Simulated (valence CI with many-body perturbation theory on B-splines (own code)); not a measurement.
## Which ion has this spectrum?

A relativistic CI+MBPT calculation for an atom or ion with 15 electrons gives these levels (eV):

```tsv
J	Parity	E	g
3/2	odd	0.0	1.30
3/2	even	425.0	0.76
5/2	even	1139.4	1.17
3/2	odd	4044.6	1.43
5/2	odd	4060.4	1.16
1/2	odd	4091.1	0.60
5/2	even	4382.7	1.41
3/2	even	4430.2	1.13
1/2	even	4439.3	1.84
5/2	even	4456.2	0.94
3/2	even	4465.5	0.87
1/2	even	4466.3	0.26
7/2	even	4474.8	0.97
5/2	even	4542.7	1.11
```

The energies are calculated, and their last digits are not significant.

Q: Which is it?
A. Ts102+
B. Lv101+
C. Og103+
D. Mc100+

A: C. Og103+, ground level (3s^2 3p1/2^2 3p3/2) J=3/2.

Time and hardware: the run behind this took 2.7 min on one thread of Intel Xeon Platinum 8488C (Sapphire Rapids). The host was shared, so the time is rough.
